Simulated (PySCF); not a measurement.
Spectrum to structure. Method: TDDFT PBE0/def2-SVPD, vertical, gas phase, core orbitals frozen in the response in PySCF 2.14.0, density-fitted response routines. Geometries: GFN2-xTB, one conformer each.

```csv
state,ν̃ (cm⁻¹),f,"main configurations (H = HOMO, L = LUMO)"
S1,44660,0.017,H→L (95%)
S2,49730,0.0049,H→L+1 (94%)
S3,51000,0.076,"H-1→L (61%), H-2→L (21%), H-3→L (9%)"
S4,53400,0.0081,H→L+2 (95%)
S5,55780,0.099,"H-1→L (24%), H-3→L (19%), H-2→L (19%)"
S6,57140,0.051,H-1→L+1 (80%)
```

Triplets computed (Tamm–Dancoff): 4.24, 5.35 eV.

Problem. Which structure fits? All have the formula C4H11NSi2.
A. `C#C[SiH2][Si@H](C)NC`
B. `[SiH3]C#C[SiH2]N(C)C`
C. `C=C[Si@@H]1CC[SiH2]N1`
D. `C[C@H](C#N)C([SiH3])[SiH3]`

Solution. C. Its S1 lies at 5.54 eV; the nearest of the others has S1 at 5.04 eV. S1 is HOMO→LUMO (95%). Löwdin shares by element: HOMO nitrogen 47%, silicon 20%, hydrogen 7% or more (atoms not listed hold the other 26%); LUMO carbon 65% or more, silicon 12% or more, hydrogen 5% or more (atoms not listed hold the other 19%). At the same level the other candidates give, for their lowest levels:
- `CN(C)[SiH2]C#C[SiH3]`: 4.70 eV (f 0.003); 5.11 eV (f 0.010); 5.61 eV (f 0.000); 5.89 eV (f 0.026); 5.92 eV (f 0.001); T1 4.54 eV; HOMO -6.41, LUMO -0.60 eV
- `C#C[SiH2][Si@H](C)NC`: 5.04 eV (f 0.028); 5.18 eV (f 0.010); 5.85 eV (f 0.015); 6.06 eV (f 0.114); 6.15 eV (f 0.004); T1 4.60 eV; HOMO -6.53, LUMO -0.33 eV
- `C[C@H](C#N)C([SiH3])[SiH3]`: 7.31 eV (f 0.027); 7.67 eV (f 0.016); 7.75 eV (f 0.020); 7.95 eV (f 0.035); 7.96 eV (f 0.014); T1 6.38 eV; HOMO -8.59, LUMO -0.11 eV

Time and hardware: 4 timed runs behind this (TDDFT PBE0/def2-SVPD; inputs of 18 atoms) needed 41 to 88 s of wall time each, on one thread of various AMD EPYC, Arm Neoverse and Intel Xeon processors. The hosts were shared, so the times are rough.
